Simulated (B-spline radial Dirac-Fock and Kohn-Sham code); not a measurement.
**Internal conversion coefficients of Ra at 250 keV**

Z = 88 (radium), transition energy 250 keV. Method: a Dirac-Hartree-Slater potential of the neutral atom with a Latter tail (no hole, which puts coefficients of high multipoles low close above an edge), finite nucleus with surface currents. Computed with a radial atomic solver. Subshells that would emit electrons below 1 keV are left out.

The run's input, task.json:

```json
{"items": [{
  "Z": 88,
  "q": 0,
  "cfg": [[1, 0, 2], [2, 0, 2], [2, 1, 6], [3, 0, 2], [3, 1, 6], [3, 2, 10], [4, 0, 2], [4, 1, 6], [4, 2, 10], [4, 3, 14], [5, 0, 2], [5, 1, 6], [5, 2, 10], [6, 0, 2], [6, 1, 6], [7, 0, 2]],
  "A": 226,
  "rrms": 5.7211,
  "do": "conversion",
  "gamma": [250.0],
  "edges": {"K": 103922.0, "L1": 19237.0, "L2": 18484.0, "L3": 15444.0, "M1": 4822.0, "M2": 4490.0, "M3": 3792.0, "M4": 3248.0, "M5": 3105.0, "N1": 1208.0, "N2": 1058.0, "N3": 879.0, "N4": 636.0, "N5": 603.0, "N6": 299.0, "N7": 299.0, "O1": 254.0, "O2": 200.0, "O3": 153.0, "O4": 68.0, "O5": 68.0}
}]}
```

Run with: `python xray2_run.py task.json out`

```
subshell  electron energy (keV)        E1        E2       E3        M1    M5
       K                 146.08    0.0429     0.103    0.261     0.949  50.4
      L1                 230.76   0.00552    0.0184    0.114     0.157  58.8
      L2                 231.52   0.00150    0.0733    0.938    0.0185  19.5
      L3                 234.56   0.00109    0.0344    0.338  0.000974   122
      M1                 245.18   0.00126   0.00461   0.0328    0.0370  18.3
      M2                 245.51  0.000375    0.0194    0.259   0.00490  6.04
      M3                 246.21  0.000286   0.00961   0.0964  0.000263  41.2
      M4                 246.75  8.97e-06  0.000128  0.00210  8.83e-06  1.27
      M5                 246.90  9.95e-06  6.98e-05  0.00210  5.72e-06  2.17
   total                           0.0536     0.275     2.18      1.18   345
```

Question: For a pure E3 transition, what fraction of decays emits a photon?

Answer: 1/(1 + α) = 0.315 with the total α = 2.18; the total includes the outer subshells that are not listed.
